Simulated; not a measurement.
The gradient vanishes at this geometry of C2H3FSi.

```xyz
7

C     -0.1830    -0.0023    -0.0141
C     -1.4842    -0.0146    -0.0668
F     -2.2739     0.0705     1.0334
Si     1.4905     0.0092     0.0001
H     -2.0939    -0.0916    -0.9619
H      2.2799    -1.2273     0.1062
H      2.2646     1.2561    -0.0969
```
Charge 0, spin multiplicity 1.

Minimum or saddle, according to B3LYP (VWN5)/def2-TZVP, restricted?

Minimum. Modes (cm⁻¹): 132, 188, 437, 458, 548, 667 (the lowest ones). Another start of this set ends 62.3 kcal/mol lower at this level (bonds 1 C–C, 3 C–H, 1 C–Si, 1 F–Si; Cs).
